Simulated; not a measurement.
# One arrangement of a pair

The pair of CO2 (SMILES O=C=O, atoms 1–3) and SiH3F (SMILES [SiH3]F, atoms 4–8), both closed shells, in one local arrangement (a lower one may exist), relaxed at PBE0-D4/def2-TZVP:

```
atom    x (Å)    y (Å)    z (Å)
  O1  -0.5824  -0.6676  -1.8749
  C2   0.0626   0.1554  -2.3730
  O3   0.7016   0.9712  -2.8836
 Si4  -0.0590  -0.1208   1.4531
  F5   0.6847   0.8398   0.4039
  H6   0.3846  -1.5113   1.2054
  H7  -1.5196   0.0161   1.2542
  H8   0.3274   0.3173   2.8150
```

Program: an electronic-structure code. Basis: def2-TZVPPD, with def2-QZVPPD for the basis limit. Cores are frozen in the correlated methods. B3LYP uses VWN-RPA correlation. Extrapolation: Hartree–Fock as exp(−7.88 √X), correlation as X^−2.97. Interaction energies count from these two fragments, frozen as in the pair, with the counterpoise correction; negative means bound.

(1) What is the interaction energy by CCSD(T) at an estimated basis limit (MP2 extrapolated from triple and quadruple zeta, plus CCSD(T) − MP2 in triple zeta)? (To be estimated.)

(2) Which atoms make the shortest contact between the fragments?

No T1 diagnostic of these runs exceeds 0.019.

## Answers

(1) The calculation gives: -8.4 kJ/mol. Hartree–Fock alone gives -2.8 kJ/mol at the basis limit. It counts from the two fragments frozen as in the pair.

The same quantity by other methods in triple zeta, and each one's difference from that estimate:
```
   method  E_int (kJ/mol)  difference
   PBE-D4            -8.1         0.3
revPBE-D4            -7.2         1.3
  BLYP-D4            -7.9         0.6
r2SCAN-D4            -9.2        -0.8
   B97M-V            -8.3         0.2
  PBE0-D4            -8.3         0.1
 B3LYP-D4            -8.9        -0.4
 HSE06-D4            -8.3         0.2
  wB97X-V            -8.9        -0.4
  wB97M-V            -8.7        -0.3
   B2PLYP            -4.6         3.8
       HF            -2.7         5.7
      MP2            -6.9         1.5
     CCSD            -6.8         1.7
  CCSD(T)            -7.5         0.9
```
Differences are method less estimate.

(2) C2 and F5, 2.93 Å apart.

Basis-set superposition shift (counterpoise-corrected less uncorrected): CCSD(T) 1.9; MP2 1.8; HF 0.2; PBE0-D4 0.2; wB97M-V 0.3 kJ/mol.

For scale, one of the runs: CCSD(T)/def2-TZVPPD, 256 basis functions, launched by `dft run in.yaml --threads 4 --pin off --events-out ev --progress --plain --max-ram 9574MiB`. Time: 44 s of wall clock on 4 CPU threads of an AMD EPYC 9R45; the host was shared. Peak host memory: 6 GiB.
